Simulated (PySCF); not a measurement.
Isomers of C2H7BN2, mass 70.070 u with the commonest isotopes. Method: PBE0-D3(BJ)/def2-SVP geometry optimisation, gas phase (PySCF). One conformer each, none proved a minimum here; rigid rotors.

Question: Order these by radius of gyration √(Σ m r²/M), largest first.
A. `NB(N)C=C`
B. `C[B@@H-]([NH3+])C#N`
C. `[CH3:1][C:2]#[N+:3][BH2-:4][NH2:5]` with N3–B4–N5–H 76° and -76°
D. `B1NCCN1`

Answer: C (1.991 Å), B (1.705 Å), A (1.663 Å), D (1.364 Å).

Question: Order these by rotational constant B, smallest first.
A. `[CH3:1][C:2]#[N+:3][BH2-:4][NH2:5]` with N3–B4–N5–H 76° and -76°
B. `[CH3:1][NH2+:2][BH2-:3][C:4]#[N:5]` with C1–N2–B3–C4 -62°
C. `B1NCCN1`
D. `C=CB(N)N`
E. `C[B@@H-]([NH3+])C#N`

Answer: A (1961 MHz), B (3179 MHz), E (3561 MHz), D (3738 MHz), C (7365 MHz).

Question: Order these by out-of-plane moment Σ m c² = (Ia + Ib − Ic)/2, smallest first.
A. `C=CB(N)N`
B. `[NH3+][B@H-](C)C#N`
C. `[CH3:1][C:2]#[N+:3][BH2-:4][NH2:5]` with N3–B4–N5–H 76° and -76°
D. `B1NCCN1`

Answer: A (1.93 u·Å²), D (3.16 u·Å²), C (5.17 u·Å²), B (9.92 u·Å²).

```tsv
SMILES	point group	Ia (u·Å²)	Ib (u·Å²)	Ic (u·Å²)	κ	μa (D)	μb (D)	μc (D)
CC#[N+][BH2-]N	–	25.25	257.68	272.60	-0.99	6.81	2.77	0.01
C[B@@H-]([NH3+])C#N	C1	71.59	141.92	193.67	-0.57	5.52	4.45	1.23
B1NCCN1	C2v	64.85	68.62	127.14	0.78	0.00	1.30	0.00
C=CB(N)N	C1	60.50	135.19	191.83	-0.61	1.38	0.41	0.13
C[NH2+][BH2-]C#N	C1	53.81	158.98	193.17	-0.83	7.28	0.45	1.58
```

Cost: 5 timed runs behind this (PBE0-D3(BJ)/def2-SVP geometry optimisation; inputs of 12 atoms) needed 9.3 to 76 s of wall time each (median 21 s), on one thread (processor not recorded).
